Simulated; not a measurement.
Values are calculated unless marked as measured or tabulated.
Pu3+, configuration [Rn] 5f5.

Code: a radial shooting solver on a logarithmic mesh with Libxc functionals. Model: scalar-relativistic Kohn-Sham, r2SCAN, spin-polarised, spherical densities, finite nucleus; open shells are filled with parallel spins first (spin-orbit coupling, left out, can overturn this in heavy ions); meta-GGA in the generalised Kohn-Sham scheme; Fermi nuclear charge, rms radius 5.8948 fm.

Energy parts (eV):
part                       energy
total                  -804133.73
kinetic                 953052.66
electron-nucleus      -2039930.47
Hartree                 296086.44
exchange-correlation    -13342.36

Orbitals (lengths in bohr, moments of r in powers of bohr; r(90%) holds 90 % of the orbital's charge):
orbital  occ.  eigenvalue (eV)  r(90%)      <r>
1s down     1        -122337.6  0.0245  0.01322
1s up       1        -122337.6  0.0245  0.01322
2s down     1        -23122.93  0.0868  0.05548
2s up       1        -23122.92  0.0868  0.05548
2p down     3        -19078.30  0.0851  0.05199
2p up       3        -19078.30  0.0851  0.05200
3s up       1        -5914.010   0.210   0.1431
3s down     1        -5913.253   0.210   0.1431
3p up       3        -4793.124   0.221   0.1478
3p down     3        -4792.335   0.221   0.1478
3d up       5        -3847.383   0.208   0.1347
3d down     5        -3846.787   0.208   0.1347
4s up       1        -1553.899   0.442   0.3092
4s down     1        -1553.539   0.442   0.3092
4p up       3        -1186.695   0.481   0.3336
4p down     3        -1186.461   0.481   0.3337
4d up       5        -825.5295   0.511   0.3460
4d down     5        -825.2419   0.511   0.3460
4f up       7        -447.5898   0.526   0.3406
4f down     7        -446.9644   0.526   0.3405
5s up       1        -369.9343   0.905   0.6422
5s down     1        -367.7374   0.902   0.6401
5p up       3        -255.9815    1.03   0.7228
5p down     3        -252.8623    1.02   0.7198
5d up       5        -137.0477    1.23   0.8435
5d down     5        -133.1079    1.22   0.8404
6s up       1         -77.6769    1.98    1.399
6s down     1         -74.2791    2.02    1.420
6p up       3         -49.3197    2.43    1.697
6p down     3         -46.9374    2.48    1.728
5f up       5         -29.5200    2.02    1.275
5f down     0         -25.5241    2.10    1.309

The highest occupied level is 5f up at -29.520 eV. The electron density at the nucleus is 8.022e+06 e/bohr^3 (large components only). The spin density at the nucleus is -6.50 e/bohr^3 (1s 0.11, 2s -0.93, 3s -20.78, 4s 26.68, 5s -90.77, 6s 79.19). The density falls to 0.001 e/bohr^3 at r = 3.50 bohr. For comparison, the ionisation energy in NIST's Atomic Spectra Database is 35.0 eV (semi-empirical). In exact Kohn-Sham theory the highest level is minus the ionisation energy, but local and semilocal functionals leave it too shallow, through self-interaction and a potential that decays too fast; potentials with the right tail come closer. Summed over all electrons, <r^2> = 51.06 bohr^2, which gives a Langevin (diamagnetic) susceptibility term of -40.4 x 10^-6 cm^3/mol.

The calculation behind this took 0.39 s (wall time) on one thread (processor not recorded).
